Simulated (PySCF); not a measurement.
Isomers of C7H14, mass 98.110 u with the commonest isotopes. The calculation used PBE0-D3(BJ)/def2-SVP geometry optimisation, gas phase (PySCF). One conformer each, none proved a minimum here; rigid rotors.

Task: Order these by dipole moment, smallest first.
A. `[CH3:1][CH2:2][CH:3]1[CH2:4][CH2:5][CH2:6][CH2:7]1` with C1–C2–C3–C4 174°, C2–C3–C4–C5 158°, C3–C4–C5–C6 -42°, C4–C5–C6–C7 36°, C5–C6–C7–C3 -17°
B. `[CH2:1]=[C:2]([CH2:3][CH3:4])[CH:5]([CH3:6])[CH3:7]` with C1–C2–C3–C4 1°, C1–C2–C5–C6 57° (2-ethyl-3-methylbut-1-ene)
C. `[CH2:1]=[CH:2][C:3]([CH3:4])([CH3:5])[CH2:6][CH3:7]` with C1–C2–C3–C4 1°, C2–C3–C6–C7 -64°

Result: A (0.05 D), C (0.32 D), B (0.57 D).

Task: Order these by out-of-plane moment Σ m c² = (Ia + Ib − Ic)/2, smallest first.
A. `[CH2:1]=[C:2]([CH2:3][CH3:4])[CH:5]([CH3:6])[CH3:7]` with C1–C2–C3–C4 1°, C1–C2–C5–C6 57° (2-ethyl-3-methylbut-1-ene)
B. `[CH2:1]=[CH:2][C:3]([CH3:4])([CH3:5])[CH2:6][CH3:7]` with C1–C2–C3–C4 1°, C2–C3–C6–C7 -64°
C. `[CH3:1][CH2:2][CH2:3][CH:4]1[CH2:5][CH2:6][CH2:7]1` with C1–C2–C3–C4 -179°, C2–C3–C4–C5 174°, C3–C4–C5–C6 -142°, C4–C5–C6–C7 19°, C5–C6–C7–C4 -19°, C3–C4–C7–C6 142°
D. `[CH3:1][CH2:2][CH:3]1[CH2:4][CH2:5][CH2:6][CH2:7]1` with C1–C2–C3–C4 174°, C2–C3–C4–C5 158°, C3–C4–C5–C6 -42°, C4–C5–C6–C7 36°, C5–C6–C7–C3 -17° (ethylcyclopentane)
E. `[CH2:1]=[C:2]([CH3:3])[C@H:4]([CH3:5])[CH2:6][CH3:7]` with C1–C2–C4–C5 -115°, C2–C4–C6–C7 -57° (2,3-dimethyl-1-pentene)
F. `CC(C1CC1)(C)C`

Result: C (16.64 u·Å²), D (17.29 u·Å²), A (53.47 u·Å²), E (60.01 u·Å²), F (60.44 u·Å²), B (60.94 u·Å²).

Task: Order these by rotational constant A, largest first.
A. `[CH2:1]=[CH:2][C:3]([CH3:4])([CH3:5])[CH2:6][CH3:7]` with C1–C2–C3–C4 1°, C2–C3–C6–C7 -64°
B. `[CH3:1][CH2:2][CH:3]1[CH2:4][CH2:5][CH2:6][CH2:7]1` with C1–C2–C3–C4 174°, C2–C3–C4–C5 158°, C3–C4–C5–C6 -42°, C4–C5–C6–C7 36°, C5–C6–C7–C3 -17° (ethylcyclopentane)
C. `[CH3:1][CH2:2][CH2:3][CH:4]1[CH2:5][CH2:6][CH2:7]1` with C1–C2–C3–C4 -179°, C2–C3–C4–C5 174°, C3–C4–C5–C6 -142°, C4–C5–C6–C7 19°, C5–C6–C7–C4 -19°, C3–C4–C7–C6 142°
D. `CC(C)(C)C1CC1`
E. `[CH2:1]=[C:2]([CH2:3][CH3:4])[CH:5]([CH3:6])[CH3:7]` with C1–C2–C3–C4 1°, C1–C2–C5–C6 57°

Result: C (7408 MHz), B (5441 MHz), E (4354 MHz), D (3723 MHz), A (2766 MHz).

| SMILES | point group | Ia (u·Å²) | Ib (u·Å²) | Ic (u·Å²) | κ | μa (D) | μb (D) | μc (D) |
| --- | --- | --- | --- | --- | --- | --- | --- | --- |
| CCC1CCCC1 | C1 | 92.89 | 303.68 | 361.98 | -0.87 | 0.01 | 0.02 | 0.04 |
| CC(C)(C)C1CC1 | Cs | 135.73 | 250.95 | 265.79 | -0.88 | 0.09 | 0.00 | 0.02 |
| C=CC(C)(C)CC | C1 | 182.74 | 220.39 | 281.25 | 0.02 | 0.23 | 0.23 | 0.01 |
| C=C(CC)C(C)C | C1 | 116.07 | 343.46 | 352.60 | -0.97 | 0.01 | 0.44 | 0.36 |
| CCCC1CCC1 | C1 | 68.22 | 418.50 | 453.43 | -0.97 | 0.07 | 0.01 | 0.08 |
| C=C(C)[C@H](C)CC | C1 | 182.94 | 235.39 | 298.31 | -0.15 | 0.26 | 0.26 | 0.36 |

Timing: 6 timed runs behind this (PBE0-D3(BJ)/def2-SVP geometry optimisation; inputs of 21 atoms) took 52 to 94 s of wall time each (median 72 s), on one thread of various Arm Neoverse and Intel Xeon processors (where recorded). Some hosts were shared, so the times are rough.
